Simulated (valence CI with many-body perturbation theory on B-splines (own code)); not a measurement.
Values are calculated unless marked as measured or tabulated.
# Ladder of approximations for Bh41+

Level of theory: configuration interaction combined with many-body perturbation theory (CI+MBPT): six valence electrons over a frozen Dirac-Fock core [Kr] 4d10 4f14, a basis of 9 s, 9 p, 8 d, 6 f, 3 g, 1 h functions for each j, with the one-electron correlation potential Σ1 (screened to all orders), the two-electron term Σ2, the three-electron term Σ3, Breit, model QED; selected single and double excitations, second order for the rest, scaled by the run's own slope (own B-spline code, finite nucleus).

No measured spectrum was set against this ion. As an estimate, large intervals hold to a few tenths of a per cent, small ones and those within an open d or f shell to about a per cent. The list stops below the first excitations out of the core. The start configuration was taken from a lighter ion of the sequence.

Each rung adds one term. CI alone is the Dirac-Coulomb CI over the frozen core; QED comes last and gives the full result, which names the levels. Energies are above (5s^2 5p1/2^2 5p3/2^2) J=2 on the same rung, in cm⁻¹.

Levels are named by their leading jj configuration (3d3/2^4 stands for four electrons in 3d with j = 3/2), which in mixed levels can hold well under half, so a name can repeat and another be missing.

```
                         Level  CI alone     Σ1     Σ2    Σ3   Breit     QED     Full
    (5s^2 5p1/2^2 5p3/2^2) J=0     60028    +31  -1811  -284    +278      +3    58246
(5s^2 5p1/2^2 5p3/2 5d3/2) J=2   1222850  +1623   +697  +251   -1737   -3272  1220410
(5s^2 5p1/2^2 5p3/2 5d3/2) J=0   1240500  +1631     -4  +247   -1413   -3278  1237680
(5s^2 5p1/2^2 5p3/2 5d3/2) J=1   1248430  +1653   -806  +236   -1700   -3294  1244510
(5s^2 5p1/2^2 5p3/2 5d3/2) J=3   1249840  +1652   +378  +102   -1942   -3267  1246760
(5s^2 5p1/2^2 5p3/2 5d5/2) J=4   1499640  +3178  +1239  +301   -5595   -2699  1496060
(5s^2 5p1/2^2 5p3/2 5d5/2) J=2   1531360  +3239  -1915  +397   -5659   -2756  1524660
      (5s^2 5p1/2 5p3/2^3) J=1   1544700  +8002  +7462  +395  -16367    +172  1544360
      (5s^2 5p1/2 5p3/2^3) J=2   1572670  +8003  +6939  +189  -16733    +171  1571240
(5s^2 5p1/2^2 5p3/2 5d5/2) J=3   1603470  +3268  -8481  +216   -5596   -2718  1590160
(5s^2 5p1/2^2 5p3/2 5d5/2) J=1   1625420  +3279  -6323   -94   -5406   -2711  1614170
      (5s 5p1/2^2 5p3/2^3) J=2   2383840  +7572  +5240  +573   -7538  -10899  2378790
      (5s 5p1/2^2 5p3/2^3) J=1   2470260  +7711   -804  +255   -7795  -10609  2459020
    (5s^2 5p1/2^2 5d3/2^2) J=2   2466850  +3259   +774  +406   -3609   -6587  2461090
    (5s^2 5p1/2^2 5d3/2^2) J=0   2525720  +3301  -1319  +110   -3204   -6567  2518040
```

The middle columns are the shifts that each term adds.

How does the ionisation energy move along the ladder, and which term matters most?

CI alone 1601.4, + Σ1 1603.7, + Σ2 1605.1, + Σ3 1604.7, + Breit 1603.3, + QED 1603.0 eV. The largest step is Σ1, 2.3 eV.

Run time: the calculation behind this took 7.9 min of wall time on one thread of Intel Xeon at 2.3 GHz. The host was shared with other jobs, which can slow a run.
